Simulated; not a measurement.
Relaxation of NaC₄⁺ with RKS r2SCAN-D4/def2-SVP.

```sh
$ dft run in.yaml --threads 4 --pin off --events-out ev --progress --plain --max-ram 3916MiB
```

```yaml
crystal:
  periodic: [false, false, false]
  atoms:
    - {symbol: Na, position_ang: [0.450090, -2.313210, 0.140400]}
    - {symbol: C, position_ang: [-1.112440, 1.237850, -0.046590]}
    - {symbol: C, position_ang: [0.290740, 1.200010, -0.051480]}
    - {symbol: C, position_ang: [0.902420, -0.044590, -0.024380]}
    - {symbol: C, position_ang: [-0.530810, -0.080060, -0.017950]}
basis:
  gaussian: {orbitals: def2-SVP}
total_charge: 1
hamiltonian: {xc: r2scan, dispersion: d4}
scf: {omitted_lower_state_checks: [starts]}
output: {orbitals: {seedname: orbitals}}
relax: {f_tol: 0.02, max_steps: 100}
```

Run time 3.8 s (4 threads of AMD EPYC 9R45 on a shared host).

Positions (Å) and forces (eV/Å) at steps 1, 2, 3, 4, 5, 6, 7, 9 of 9:

```xyz
5
step=1 energy=-8540.7114 eV
Na    0.450   -2.313    0.140    0.161   -0.992    0.046
C    -1.112    1.238   -0.047   -2.678    1.586   -0.017
C     0.291    1.200   -0.051    0.529   -0.632   -0.042
C     0.902   -0.045   -0.024    2.025   -0.506    0.036
C    -0.531   -0.080   -0.018   -0.037    0.544   -0.023
5
step=2 energy=-8540.9366 eV
Na    0.501   -2.433    0.132    0.104   -0.420    0.026
C    -1.141    1.305   -0.056   -0.877    0.587   -0.027
C     0.289    1.210   -0.075    0.132   -0.483    0.038
C     0.902   -0.048   -0.002    0.611   -0.052   -0.017
C    -0.552   -0.034    0.002    0.030    0.368   -0.021
5
step=3 energy=-8541.0149 eV
Na    0.610   -2.581    0.147    0.092   -0.050   -0.006
C    -1.145    1.414   -0.060    0.223   -0.089    0.001
C     0.295    1.212   -0.062   -0.045   -0.075   -0.013
C     0.853   -0.078   -0.012   -0.340    0.093    0.017
C    -0.613    0.034   -0.012    0.071    0.121    0.000
5
step=4 energy=-8541.0531 eV
Na    0.767   -2.699    0.132    0.105    0.060    0.009
C    -1.111    1.543   -0.086    0.680   -0.570    0.022
C     0.312    1.193   -0.083   -0.169   -0.125    0.051
C     0.744   -0.148    0.020   -0.985    0.386   -0.069
C    -0.712    0.111    0.017    0.369    0.249   -0.013
5
step=5 energy=-8541.1069 eV
Na    0.946   -2.779    0.152    0.090    0.105   -0.017
C    -1.045    1.672   -0.080    0.766   -0.938    0.060
C     0.334    1.158   -0.061   -0.432   -0.505   -0.011
C     0.591   -0.241   -0.007   -1.297    0.848    0.029
C    -0.826    0.190   -0.003    0.874    0.489   -0.060
5
step=6 energy=-8541.2115 eV
Na    1.081   -2.754    0.143    0.075    0.028   -0.002
C    -0.964    1.735   -0.093    0.411   -0.641    0.039
C     0.360    1.090   -0.058   -0.198   -0.065   -0.002
C     0.414   -0.331    0.017   -0.234    0.255   -0.007
C    -0.890    0.259   -0.009   -0.054    0.422   -0.028
5
step=7 energy=-8541.2489 eV
Na    1.228   -2.725    0.144    0.008    0.016   -0.005
C    -0.860    1.800   -0.096    0.180   -0.288    0.025
C     0.375    1.002   -0.047   -0.220   -0.069   -0.013
C     0.233   -0.416    0.017   -0.123    0.229    0.012
C    -0.977    0.339   -0.018    0.156    0.111   -0.020
5
step=9 energy=-8541.2519 eV
Na    1.251   -2.708    0.144   -0.001    0.003   -0.003
C    -0.835    1.805   -0.093    0.001   -0.002    0.003
C     0.374    0.981   -0.049    0.001    0.006   -0.005
C     0.199   -0.429    0.018    0.002   -0.008    0.011
C    -0.990    0.351   -0.021   -0.003    0.002   -0.005
```

The restricted singlet is unstable towards broken spin symmetry at other levels; at r2SCAN-D4/def2-SVP this wasn't settled. The structure comes from a short search, and lower isomers may exist.
